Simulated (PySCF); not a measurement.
The geometry has C6v symmetry (within 0.05 Å) and had no frequency check at the DFT level, so a distortion to lower symmetry isn't ruled out.

B3LYP has the VWN-RPA correlation part, as in Gaussian. Delta-SCF ions had no search for a lower state. Excitations are Tamm–Dancoff values on a coarser integration grid. The basis has no diffuse functions, so Rydberg states are missing or too high.

# (6,0) boron nitride tube piece `B1N2BN3BN4BN5BN6BN1B1NB2NB3NB4NB5NB6N1` (charge 0, multiplicity 1)

Method: B3LYP-D3(BJ)/def2-SVP // PBE-D3(BJ)/def2-SVP run with PySCF.

```json
{
 "HOMO": "-7.04 eV",
 "dipole_moment": "7.51 D",
 "LUMO": "-1.39 eV",
 "HOMO–LUMO gap": "5.65 eV",
 "S1 excitation (TDA)": "4.92 eV",
 "S1 oscillator strength": "0.000",
 "T1 excitation (TDA)": "4.57 eV",
 "S1–T1 gap (TDA)": "0.35 eV",
 "vertical ionisation energy (Delta-SCF)": "8.59 eV",
 "total_energy": "-26203.05 eV",
 "cost": "roughly 40 core-minutes"
}
```

```xyz
36

B     -2.0817     1.2014    -1.4072
N     -1.2425     2.1513    -0.6872
B      0.0004     2.4037    -1.4056
N      1.2423     2.1518    -0.6851
B      2.0833     1.2024    -1.4035
N      2.4859     0.0006    -0.6835
B      2.0839    -1.2016    -1.4031
N      1.2437    -2.1515    -0.6843
B      0.0021    -2.4044    -1.4048
N     -1.2410    -2.1520    -0.6866
B     -2.0805    -1.2027    -1.4069
N     -2.4846    -0.0008    -0.6880
B     -2.3904    -0.0006     0.7703
N     -2.2077     1.2731     1.4499
B     -1.1961     2.0690     0.7710
N     -0.0021     2.5472     1.4516
B      1.1934     2.0696     0.7730
N      2.2045     1.2746     1.4537
B      2.3890     0.0009     0.7745
N      2.2051    -1.2727     1.4542
B      1.1947    -2.0687     0.7738
N     -0.0005    -2.5467     1.4524
B     -1.1948    -2.0694     0.7716
N     -2.2071    -1.2741     1.4502
H     -2.2460     1.2966    -2.6049
H      0.0014     2.5945    -2.6032
H      2.2498     1.2978    -2.6009
H      2.2507    -1.2975    -2.6004
H      0.0032    -2.5953    -2.6023
H     -2.2452    -1.2987    -2.6045
H     -2.1092     1.2160     2.4673
H     -0.0029     2.4325     2.4689
H      2.1043     1.2174     2.4710
H      2.1048    -1.2152     2.4714
H     -0.0015    -2.4317     2.4697
H     -2.1087    -1.2167     2.4676
```
